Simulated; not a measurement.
An input meant for PPAsSb tetrahedron (SbAsP2) (charge 0, singlet).

```yaml
crystal:
  periodic: [false, false, false]
  atoms:
    - {symbol: P, position_ang: [-1.231933, 0.459148, -0.516417]}
    - {symbol: P, position_ang: [-0.361902, -0.875330, 1.047848]}
    - {symbol: As, position_ang: [0.685442, 1.172062, 0.618652]}
    - {symbol: Sb, position_ang: [0.908392, -0.755880, -1.150083]}
basis:
  gaussian: {orbitals: def2-TZVPD}
magnetization: {spin_polarized: true, initial_magnetization: 0}
hamiltonian: {xc: {name: PBE0}, dispersion: d4}
outputs: {forces: true}
output: {forces: true}
```

```sh
$ dft run in.yaml --threads 4 --pin off --events-out ev --progress --plain --max-ram 3916MiB
```

It prints (some lines left out):

```
Error: YAML parse error: error: line 12 column 1: unknown field `outputs`, expected one of crystal, accuracy, basis, kpoints, hamiltonian, magnetization, projection, total_charge, correlation, batch, efield, external_charges, scf, relax, neb, saddle, md, ramp, phonons, dielectric, real_time, elastic, magnetic_configurations, gw, evaluate, workflow, output, checkpoint, execution
10 | magnetization: {spin_polarized: true, initial_magnetization: 0}
11 | hamiltonian: {xc: {name: PBE0}, dispersion: d4}
12 | outputs: {forces: true}
13 | output: {forces: true}
```

In this input the input holds a key that doesn't belong there. The input was rejected before any iteration.

Timing: the calculation behind this (4 atoms in its input) lasted 0.05 s of wall time on 4 threads of Arm Neoverse V1. The host was shared, and the program was a development build.
